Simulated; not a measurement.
Start from `BB(C)Cl` and change one atom or group to get `CB(Cl)O[SiH3]`.

PBE0-D4/def2-TZVP geometries, multiplicity 1. Each molecule was computed in one conformer, which needn't be the lowest.

```json
{"property": "LUMO energy (PBE/def2-TZVPP) / eV", "`BB(C)Cl`": "-2.86"}
{"property": "HOMO–LUMO gap (PBE/def2-TZVPP) / eV", "`BB(C)Cl`": "3.76"}
{"property": "HOMO energy (B3LYP/def2-TZVPP) / eV", "`BB(C)Cl`": "-7.75"}
{"property": "HOMO–LUMO gap (PBE0/def2-TZVPP) / eV", "`BB(C)Cl`": "6.10"}
{"property": "HOMO–LUMO gap (B3LYP/def2-TZVPP) / eV", "`BB(C)Cl`": "5.69"}
{"property": "HOMO energy (PBE/def2-TZVPP) / eV", "`BB(C)Cl`": "-6.63"}
```

Question: What does the change do to each property? (Estimate.)

Answer: the program gave:
| property | `CB(Cl)O[SiH3]` | shift |
| --- | --- | --- |
| LUMO energy (PBE/def2-TZVPP) / eV | -1.17 | 1.69 |
| HOMO–LUMO gap (PBE/def2-TZVPP) / eV | 6.28 | 2.52 |
| HOMO energy (B3LYP/def2-TZVPP) / eV | -8.60 | -0.85 |
| HOMO–LUMO gap (PBE0/def2-TZVPP) / eV | 8.71 | 2.61 |
| HOMO–LUMO gap (B3LYP/def2-TZVPP) / eV | 8.24 | 2.55 |
| HOMO energy (PBE/def2-TZVPP) / eV | -7.45 | -0.82 |

With PBE0 the HOMO falls by 0.93 eV and the LUMO rises by 1.70 eV, so the gap widens by about 2.63 eV. PBE moves the HOMO by -0.82 eV and ωB97M-V by -0.96 eV. The zero-point energy changes by 29.1 kJ/mol with +6 modes.

B3LYP here is the variant with VWN-RPA as its local correlation; programs differ in this.

Positive LUMOs are unbound, so they and the gaps depend on the basis.

Wall-clock times of runs on species here (9 to 11 atoms): PBE0-D4/def2-TZVPP single point (2 runs), 3.3 to 3.8 s each; B97M-V/def2-TZVPP single point (2 runs), 10 to 11 s each; wB97M-V/def2-TZVPP single point (2 runs), 13 to 14 s each; PBE0-D4/def2-TZVP relaxation (2 runs), 55 to 60 s each; PBE0-D4/def2-TZVP vibrational analysis (2 runs), 2.2 to 2.5 min each. They ran on 2 to 4 threads of Arm Neoverse V1 (where recorded). Some hosts were shared, and the program was a development build.
